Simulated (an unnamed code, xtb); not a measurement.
One start relaxed at several levels (xtb for GFN2-xTB, else the unnamed code in def2-TZVP; the unnamed code runs restricted): C4H5B (intended: SMILES B1C=CC=C1), flat, all ring bonds of one length.

```xyz
10

B     -0.0650     0.9057    -0.8313
C     -1.1405     0.4782     0.0569
C     -0.6391    -0.6202     0.8757
C      0.7461    -0.8716     0.4936
C      1.1011     0.0715    -0.5614
H     -0.1273     1.7745    -1.6288
H     -2.1350     0.9014     0.1005
H     -1.1969    -1.1546     1.6333
H      1.3963    -1.6251     0.9181
H      2.0603     0.1402    -1.0566
```
Charge 0, spin multiplicity 1.

Bonds are judged by distance (1.2 times the sum of covalent radii, 1.32 for bridging hydrogen, 1.5 where pieces are held stiffly; atoms across a flat four-ring of two O, N, S or halogen bridges, and doubly bridged s-block atoms, are not joined).

```tsv
level	first stationary point	lowering from it (kcal/mol)	final structure	point group	B–C bonds (Å)	C–C bonds (Å)	B–H bonds (Å)	lowest mode (cm⁻¹)	rough cost (core-s, shared machine)
GFN2-xTB	minimum	0.0	same bonds	C2v	1.576	1.336 to 1.488	1.165	134	-
PBE0-D3(BJ)	minimum	0.0	same bonds	C2v	…	…	…	…	200
```

Problem. Estimate the withheld PBE0-D3(BJ) entries.

Solution. 
- PBE0-D3(BJ), B–C bonds (Å): 1.577
- PBE0-D3(BJ), C–C bonds (Å): 1.337 to 1.509
- PBE0-D3(BJ), B–H bonds (Å): 1.194
- PBE0-D3(BJ), lowest mode (cm⁻¹): 165
